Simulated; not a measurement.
Results of a calculation; reference values are marked as such.
Species: neutral protactinium. Configuration: [Rn] 5f2 6d1 7s2. Code: a radial shooting solver on a logarithmic mesh with Libxc functionals. Model: scalar-relativistic Kohn-Sham, LDA (Slater exchange, Perdew-Wang correlation), spin-unpolarised, spherical densities, finite nucleus; Fermi nuclear charge, rms radius 5.6995 fm; hard spherical wall at 2 bohr.

Local quantities along the radius. ELF = 1/(1 + alpha^2) is the electron localisation function; alpha = (tau - tau_W)/tau_unif compares the Pauli kinetic energy density with that of the uniform gas; -r V(r) is the screened charge that the Kohn-Sham potential presents (atomic units). tau is taken from the large components.

| r (bohr) | ELF | alpha | -r V(r) |
|---|---|---|---|
| 0.0009314 | 1.000 | 0.02065 | 90.41 |
| 0.001059 | 1.000 | 0.02178 | 90.33 |
| 0.001213 | 0.999 | 0.02321 | 90.22 |
| 0.001378 | 0.999 | 0.02482 | 90.12 |
| 0.001567 | 0.999 | 0.02675 | 89.99 |
| 0.001781 | 0.999 | 0.02908 | 89.85 |
| 0.00204 | 0.999 | 0.03212 | 89.68 |
| 0.002318 | 0.999 | 0.03566 | 89.50 |
| 0.002635 | 0.998 | 0.04008 | 89.30 |
| 0.002995 | 0.998 | 0.04566 | 89.07 |
| 0.003431 | 0.997 | 0.05330 | 88.79 |
| 0.0039 | 0.996 | 0.06271 | 88.49 |
| 0.004432 | 0.994 | 0.07515 | 88.16 |
| 0.005037 | 0.992 | 0.09187 | 87.79 |
| 0.005771 | 0.987 | 0.1165 | 87.34 |
| 0.006559 | 0.978 | 0.1491 | 86.87 |
| 0.007455 | 0.963 | 0.1956 | 86.35 |
| 0.008473 | 0.936 | 0.2624 | 85.77 |
| 0.009708 | 0.882 | 0.3666 | 85.08 |
| 0.01103 | 0.795 | 0.5085 | 84.35 |
| 0.01254 | 0.669 | 0.7034 | 83.55 |
| 0.01425 | 0.527 | 0.9473 | 82.67 |
| 0.01633 | 0.404 | 1.215 | 81.63 |
| 0.01856 | 0.343 | 1.384 | 80.55 |
| 0.02109 | 0.342 | 1.387 | 79.37 |
| 0.02397 | 0.399 | 1.226 | 78.07 |
| 0.02746 | 0.510 | 0.9811 | 76.56 |
| 0.03122 | 0.623 | 0.7781 | 75.00 |
| 0.03548 | 0.706 | 0.6446 | 73.31 |
| 0.04032 | 0.743 | 0.5877 | 71.49 |
| 0.0462 | 0.726 | 0.6149 | 69.39 |
| 0.0525 | 0.647 | 0.7382 | 67.27 |
| 0.05967 | 0.516 | 0.9693 | 65.00 |
| 0.06782 | 0.392 | 1.246 | 62.58 |
| 0.0777 | 0.350 | 1.363 | 59.85 |
| 0.08831 | 0.418 | 1.181 | 57.15 |
| 0.1004 | 0.553 | 0.8987 | 54.30 |
| 0.1141 | 0.669 | 0.7031 | 51.34 |
| 0.1307 | 0.707 | 0.6430 | 48.08 |
| 0.1485 | 0.642 | 0.7465 | 44.94 |
| 0.1688 | 0.474 | 1.054 | 41.72 |
| 0.1919 | 0.322 | 1.451 | 38.45 |
| 0.2198 | 0.332 | 1.419 | 34.95 |
| 0.2499 | 0.495 | 1.011 | 31.64 |
| 0.284 | 0.655 | 0.7250 | 28.38 |
| 0.3228 | 0.711 | 0.6379 | 25.21 |
| 0.3698 | 0.659 | 0.7190 | 22.03 |
| 0.4203 | 0.519 | 0.9635 | 19.23 |
| 0.4777 | 0.376 | 1.287 | 16.63 |
| 0.5429 | 0.358 | 1.339 | 14.20 |
| 0.622 | 0.464 | 1.075 | 11.81 |
| 0.7069 | 0.533 | 0.9361 | 9.706 |
| 0.8034 | 0.506 | 0.9874 | 7.771 |
| 0.9132 | 0.458 | 1.087 | 6.030 |
| 1.046 | 0.429 | 1.154 | 4.431 |
| 1.189 | 0.391 | 1.248 | 3.195 |
| 1.351 | 0.425 | 1.164 | 2.265 |
| 1.536 | 0.617 | 0.7879 | 1.649 |
| 1.76 | 0.736 | 0.5985 | 1.141 |

On this mesh the ELF has minima near r = 0.021, 0.078, 0.19, 0.54, 1.2 bohr, which separate the shells, and maxima near 0.040 (0.74), 0.13 (0.71), 0.32 (0.71), 0.71 (0.53).

Timing: the run behind this needed 0.2 s on one thread (processor not recorded).
